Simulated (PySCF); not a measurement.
## Correlation energy of Bh⁸⁹⁺ (bohrium, charge +89)

[Ar], closed-shell 1S. All numbers are calculated (PySCF 2.14, scalar relativity by spin-free X2C-1e, in an even-tempered Gaussian basis (16 s from 36 bohr⁻², ratio 2.5; 13 p from 47 bohr⁻², ratio 2.5; 4 d from 180 bohr⁻², ratio 2.7; 4 f from 280 bohr⁻², ratio 2.7)). Frozen: 1s2; 16 electrons correlated; the 18 highest virtual orbitals of each spin left out.

| level | correlation energy (mhartree) |
| --- | --- |
| CCSD | -819.65 |
| (T) | -0.34 |
| CCSD(T) | -819.99 |

Diagnostics: T1 = 6.7e-05, D1 = 0.0002, largest double amplitude 0.008.

Task: Is a single reference adequate?

Result: Yes, within this model without spin-orbit coupling: T1 lies below 0.03 and no double amplitude reaches 0.07.

At this charge the one-electron X2C treatment keeps the bare 1/r₁₂, with no two-electron picture change or Breit term. The effect here is smaller than on the frozen 1s shell; and a scalar Hamiltonian misses the large spin-orbit splitting of the p shells, which matters for ns² → np² pairs.
